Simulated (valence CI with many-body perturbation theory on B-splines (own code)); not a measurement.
## From CI to CI+MBPT in Sg XLIII

Calculated by configuration interaction combined with many-body perturbation theory (CI+MBPT): four valence electrons over a frozen Dirac-Fock core [Kr] 4d10 4f14, a basis of 11 s, 11 p, 9 d, 7 f, 5 g, 2 h, 1 i functions for each j, with the one-electron correlation potential Σ1, the two-electron term Σ2, the three-electron term Σ3, Breit, model QED; selected CI, second order for the rest (own B-spline code, finite nucleus).

The last digits are not significant, and no measured levels were compared; by estimate large intervals hold to a few tenths of a per cent, small ones and those within an open d or f shell to about a per cent. The list stops below the first excitations out of the core. The start configuration was taken from a lighter ion of the sequence.

Each rung adds one term. CI alone is the Dirac-Coulomb CI over the frozen core; QED comes last and gives the full result, which names the levels. Energies are above (5s^2 5p1/2^2) J=0 on the same rung, in cm⁻¹.

Levels are named by their leading jj configuration (3d3/2^4 stands for four electrons in 3d with j = 3/2), which in mixed levels can hold well under half, so a name can repeat and another be missing.

| Level | CI alone | + Σ1 | + Σ2 | + Σ3 | + Breit | Full |
| --- | --- | --- | --- | --- | --- | --- |
| (5s^2 5p1/2 5p3/2) J=1 | 1465990 | 1473830 | 1479180 | 1479510 | 1463440 | 1463650 |
| (5s^2 5p1/2 5p3/2) J=2 | 1493160 | 1501010 | 1505610 | 1505830 | 1489640 | 1489860 |
| (5s 5p1/2^2 5p3/2) J=2 | 2257130 | 2264490 | 2271620 | 2272020 | 2265340 | 2254280 |
| (5s 5p1/2^2 5p3/2) J=1 | 2353260 | 2360710 | 2359670 | 2359870 | 2353090 | 2342220 |

Problem. How does the ionisation energy move along the ladder, and which term matters most?

Solution. CI alone 1809.2, + Σ1 1812.6, + Σ2 1813.9, + Σ3 1813.8, + Breit 1810.4, + QED 1810.1 eV. The largest step is Breit, -3.4 eV, with Σ1 about as large (3.4).

The calculation behind this took 1.8 min of wall time on one thread of Arm Neoverse V1. The host was shared with other jobs.
